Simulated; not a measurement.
All-electron atom: Md III in [Rn] 5f13.

Calculated with a radial shooting solver on a logarithmic mesh with Libxc functionals: scalar-relativistic Kohn-Sham, PBE, spin-polarised, spherical densities, finite nucleus; open shells are filled with parallel spins first (spin-orbit coupling, left out, can overturn this in heavy ions); Fermi nuclear charge, rms radius 5.89 fm (estimated from 0.836 A^(1/3) + 0.57 fm); hard spherical wall at 1.5 bohr.

Energy parts (eV):
| part | energy |
|---|---|
| total | -967577.69 |
| kinetic | 1196310.15 |
| electron-nucleus | -2515899.17 |
| Hartree | 367567.43 |
| exchange-correlation | -15556.10 |

Orbitals (lengths in bohr, moments of r in powers of bohr):
orbital  occ.  eigenvalue (eV)      <r^2>
1s up       1        -146056.4  0.0001988
1s down     1        -146056.4  0.0001988
2s up       1        -28220.96   0.002931
2s down     1        -28220.95   0.002931
2p up       3        -22548.42   0.002775
2p down     3        -22548.41   0.002775
3s up       1        -7224.055    0.01884
3s down     1        -7223.857    0.01884
3p up       3        -5682.483    0.02107
3p down     3        -5682.270    0.02107
3d up       5        -4532.108    0.01772
3d down     5        -4531.939    0.01772
4s up       1        -1838.833    0.08557
4s down     1        -1838.704    0.08557
4p up       3        -1338.893     0.1030
4p down     3        -1338.790     0.1030
4d up       5        -901.4648     0.1117
4d down     5        -901.3498     0.1117
4f up       7        -460.4150     0.1063
4f down     7        -460.2280     0.1063
5s up       1        -341.9298     0.3598
5s down     1        -341.3834     0.3595
5p up       3        -187.5542     0.4704
5p down     3        -186.8772     0.4702
5d up       5         -42.4100     0.6006
5d down     5         -41.6709     0.6005
5f up       7         100.5879     0.7489
5f down     6         101.3348     0.7491
6s up       1          60.5382     0.9609
6s down     1          61.1362     0.9613
6p up       3         139.9143     0.9918
6p down     3         140.4495     0.9921
6d up       0         238.0476     0.9675
6d down     0         238.5513     0.9677
7s up       0         455.9125     0.9557
7s down     0         456.4544     0.9557
7p up       0         564.0414     0.9362
7p down     0         564.5756     0.9362

The highest occupied level is 6p down at 140.45 eV. The density falls to 0.001 e/bohr^3 at r = 1.49 bohr. The electron density at the nucleus is 1.496e+07 e/bohr^3 (large components only). The spin density at the nucleus is -14.10 e/bohr^3 (1s 0.03, 2s -1.15, 3s -7.95, 4s 7.67, 5s -22.14, 6s 9.44). Spin moment in Bohr magnetons: 1. The pressure on the wall is 179000 GPa.

Time and hardware: the run behind this took 0.3 s of wall time on one thread (processor not recorded).
